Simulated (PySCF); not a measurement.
Molecule: SMILES c1cc(Cl)c[se]1, C4H3ClSe.

Numbering as in the mapped SMILES `[Cl:1][c:2]1[cH:3][cH:4][se:5][cH:6]1`; H(Xn) means a hydrogen on atom n.

Geometry PBE0-D3(BJ)/def2-SVP throughout; GIAO in PySCF 2.14.0 with density-fitted response routines, gas phase, one conformer, non-relativistic; equivalent atoms averaged; functional PBE0.

(1) How do the shifts δ (against HCl, TMS, Me2Se at the same level) depend on the basis set? (ppm; last column core-seconds on shared hosts with different chips, so compare them loosely)

(2) Which nucleus moves most, in ppm?

(3) Taking the largest basis, cc-pVTZ (239 functions), as the yardstick, rank the others by their worst heavy-atom deviation.

Answers

(1) 
```
  basis set  functions    Cl1     C4     C6     C2     C3    Se5  H(C4)  H(C6)  H(C3)  core-s
     STO-3G         50   78.6  118.4  114.5  110.5  107.8  230.6   6.83   6.60   6.38     6.8
   pcSseg-0         80  171.7  148.1  141.1  141.2  138.9  607.0   7.04   6.72   6.65     6.3
      6-31G         82  135.6  133.3  128.2  128.2  125.6  523.6   7.35   7.03   6.98      14
     6-31G*        112  150.7  129.4  124.6  124.1  123.2  534.4   7.28   6.94   6.74      18
    cc-pVDZ        116  178.8  135.5  129.5  131.8  128.4  540.8   7.44   7.10   6.80      21
   def2-SVP        121  177.8  134.6  127.2  130.9  126.9  577.6   7.27   6.94   6.72      19
aug-cc-pVDZ        182  193.3  135.8  129.0  130.2  126.8  496.7   7.81   7.45   7.12      22
  def2-TZVP        227  217.2  141.2  134.4  136.5  135.0  589.4   7.77   7.42   7.11      51
    cc-pVTZ        239  199.9  139.9  133.1  135.2  134.2  559.5   7.74   7.41   7.03      34
```

(2) Se5 (selenium bonded to 2 C, in a 5-membered ring): from 230.6 ppm with STO-3G to 607.0 ppm with pcSseg-0. The smallest spread is 0.74 ppm, at H(C3). Proton shifts span only some 12 ppm, so a few tenths of a ppm matter as much there as several ppm in carbon.

(3) cc-pVDZ 21.1 ppm (116 functions), def2-SVP 22.2 ppm (121 functions), def2-TZVP 29.8 ppm (227 functions), pcSseg-0 47.5 ppm (80 functions), 6-31G* 49.2 ppm (112 functions), aug-cc-pVDZ 62.9 ppm (182 functions), 6-31G 64.3 ppm (82 functions), STO-3G 328.9 ppm (50 functions).

Relativistic effects, spin–orbit coupling among them, are left out; they matter for Se and for the light atoms bonded to it.

A small basis that lands close on one nucleus may do so by chance; judge by the trend and by all nuclei.
